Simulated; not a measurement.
Relaxation of CH4AlNO (8 atoms, charge 0, multiplicity 1), to a largest force component of 0.015 eV/Å in at most 40 steps.

Level of theory: RKS B3LYP-D4/def2-SVP.

```xyz
8
Properties=species:S:1:pos:R:3:forces:R:3
N -0.620 1.818 -0.334 -2.31 0.10 -0.08
Al -0.457 -0.023 -0.103 -1.60 -0.32 0.25
C -1.477 -1.610 -0.304 -3.00 -0.63 -2.85
O -0.877 -1.553 0.899 2.93 2.50 2.80
H -1.103 1.989 -1.302 1.27 -0.55 2.08
H -1.369 2.195 0.360 1.74 -0.59 -1.19
H -1.141 -2.427 -0.975 -0.52 -0.10 0.05
H -2.645 -1.546 -0.146 1.49 -0.40 -1.04
```

Q: Where does it end, and by what steps?

A: It converged. After 9 steps the energy has fallen by 1.603 eV; H6 moved furthest, 0.85 Å.

```json
{"step": "0", "energy less start (eV)": "0.0000", "largest force component (eV/Å)": "3.001", "accepted": "yes"}
{"step": "1", "energy less start (eV)": "-0.9244", "largest force component (eV/Å)": "1.762", "accepted": "yes"}
{"step": "2", "energy less start (eV)": "-1.3327", "largest force component (eV/Å)": "0.596", "accepted": "yes"}
{"step": "3", "energy less start (eV)": "-1.4604", "largest force component (eV/Å)": "0.561", "accepted": "yes"}
{"step": "4", "energy less start (eV)": "-1.5588", "largest force component (eV/Å)": "0.384", "accepted": "yes"}
{"step": "5", "energy less start (eV)": "-1.5975", "largest force component (eV/Å)": "0.378", "accepted": "yes"}
{"step": "6", "energy less start (eV)": "-1.5969", "largest force component (eV/Å)": "0.119", "accepted": "no"}
{"step": "7", "energy less start (eV)": "-1.6025", "largest force component (eV/Å)": "0.066", "accepted": "yes"}
{"step": "8", "energy less start (eV)": "-1.6028", "largest force component (eV/Å)": "0.022", "accepted": "yes"}
{"step": "9", "energy less start (eV)": "-1.6029", "largest force component (eV/Å)": "0.006", "accepted": "yes"}
```

```xyz
8
Properties=species:S:1:pos:R:3
N -0.877 1.791 -0.347
Al -1.167 0.062 -0.225
C -1.560 -1.786 -0.370
O -1.071 -1.220 0.920
H -1.022 2.347 -1.184
H -0.539 2.376 0.411
H -0.872 -2.526 -0.808
H -2.579 -2.201 -0.303
```

Whether the end is a true minimum wasn't checked by a vibrational analysis.

The run took 24 s on 1 thread of Intel(R) Xeon(R) Platinum 8488C (Sapphire Rapids), on a shared host, peak memory 0.18 GiB.
